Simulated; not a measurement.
Problem. Valence configurations of the californium ion Cf+ (all share [Rn]). Calculated with a radial shooting solver on a logarithmic mesh with Libxc functionals: Dirac Kohn-Sham, BLYP, spin-unpolarised, spherical densities, point nucleus; open shells fill j = l - 1/2 first. Order these by energy: 5f9 7s0.5 7p1.5; 5f9.5 7s1 7p0.5; 5f9 7s1 7p1; 5f10 7p1; 5f10 6d1; 5f8 7s2 7p1; 5f10 7s1; 5f9 6d1 7s1; 5f10 7s0.5 7p0.5; 5f9 7s2.

Solution. From the lowest, in eV above it: 5f10 7s1 0.000; 5f10 7s0.5 7p0.5 1.738; 5f9 7s2 1.971; 5f9.5 7s1 7p0.5 2.332; 5f10 6d1 2.718; 5f10 7p1 3.506; 5f9 6d1 7s1 3.941; 5f9 7s1 7p1 5.916; 5f9 7s0.5 7p1.5 7.933; 5f8 7s2 7p1 12.646. NIST lists [Rn] 5f10 7s1 as the ground configuration; this level of theory agrees among the configurations tried. The energies are those of spherical spin-averaged densities, not of single terms.

Timing: 10 timed runs behind this took 0.23 to 0.27 s of wall time each (median 0.26 s), on one thread (processor not recorded).
